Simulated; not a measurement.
Reactions of `N#[C][SnH2][Cl]`.

Isolated molecules relaxed with PBE0-D4/def2-TZVP; ΔE leaves out vibrations. CBS: MP2 limit from def2 TZ/QZ plus the TZ coupled-cluster correction, frozen cores. This one scheme is used for every species, atoms too. DFT in def2-TZVPP. Open shells (•) are unrestricted, without spin–orbit coupling. Elements past krypton have def2 core potentials. Bonds to Ge, Se, Sn are less sure, by a few kJ/mol each and by 10 to 20 or more in all where they break to atoms, as the def2 sets lack core-valence functions. Scalar relativity is left out up to krypton. One conformer a species, not always the lowest.

```
                                                                   reaction  PBE-D4 (kJ/mol)  MP2/CBS(def2) (kJ/mol)  CCSD(T)/CBS(def2) (kJ/mol)
                              `N#[C][SnH2][Cl]` + H₂ → `[Cl][SnH3]` + `C#N`               -2                      11                           3
                     `N#[C][SnH2][Cl]` + `[CH3]`• → `N#[C][SnH][Cl]`• + CH₄             -160                    -142                        -136
`N#[C][SnH2][Cl]` + `O[SiH2][SiH2]Cl` → `O[SiH2][SnH2][Cl]` + `N#C[SiH2]Cl`              -50                     -55                         -48
           `N#[C][SnH2][Cl]` + `[SH][GeH3]` → `N#C[S][GeH3]` + `[Cl][SnH3]`               29                      52                          55
              `N#[C][SnH2][Cl]` + `C[Si]C` → `[CH3][SnH2][C]#N` + `C[Si]Cl`              -54                     -57                         -53
                         `N#[C][SnH2][Cl]` + H₂O → `[OH][SnH2][Cl]` + `C#N`               -7                      -3                          -3
                            `N#[C][SnH2][Cl]` + H• → `N#[C][SnH][Cl]`• + H₂             -136                    -113                        -125
                        `N#[C][SnH2][Cl]` + `OBO` → `N#COBO` + `[Cl][SnH3]`               98                     133                         127
                  `N#[C][SnH2][Cl]` + `B[Se]C` → `C[Se][SnH2][Cl]` + `BC#N`              -14                     -16                         -12
              `N#[C][SnH2][Cl]` + `FB(F)Cl` → `[Cl][SnH2][Cl]` + `N#CB(F)F`              -28                     -24                         -24
```

Largest T1 diagnostic: 0.016, for `N#[C][SnH][Cl]`•.

Wall-clock times of runs on species here (2 to 9 atoms): PBE-D4/def2-TZVPP single point (25 runs), 0.1 to 3.7 s each on 2 to 4 threads; PBE0-D4/def2-TZVPP single point (25 runs), 0.05 to 4.9 s each on 2 to 4 threads; PBE0-D4/def2-TZVP relaxation (25 runs), 0.15 to 56 s each on 2 to 4 threads; CCSD(T)/def2-TZVPP single point (25 runs), 0.1 s to 4.7 min each on 2 to 4 threads, plus one NVIDIA H100 GPU for one of the runs; PBE0-D4/def2-TZVP vibrational analysis (23 runs), 0.15 s to 3.3 min each on 2 to 4 threads. They ran on various AMD EPYC and Arm Neoverse processors (where recorded). Some hosts and some GPUs were shared, and the program was a development build.
